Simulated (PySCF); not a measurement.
Method: PySCF with TPSSh-D3(BJ)/def2-TZVP // BP86-D3(BJ)/def2-SVP. All species are isolated molecules in the gas phase. One relaxed conformer stands for a flexible species; it need not be the lowest. 

Reference species: [V(=O)(OCH3)3] (neutral, multiplicity 1).

| Quantity | Result |
|---|---|
| HOMO | -7.11 eV |
| LUMO | -2.40 eV |
| HOMO–LUMO gap | 4.71 eV |
| charge on the central atom (Mulliken) | 1.48 e |

Changed species: [W(=O)2(OCH3)2] (M = W, dioxo; the reference has M = V, oxo).

### Question
What does the change do to the HOMO, LUMO, HOMO–LUMO gap and charge on the central atom (Mulliken)?

### Answer
the HOMO decreases by 0.48 eV, to -7.59 eV; the LUMO rises by 0.49 eV, to -1.91 eV; the HOMO–LUMO gap increases by 0.96 eV, to 5.67 eV; the charge on the central atom (Mulliken) hardly moves.
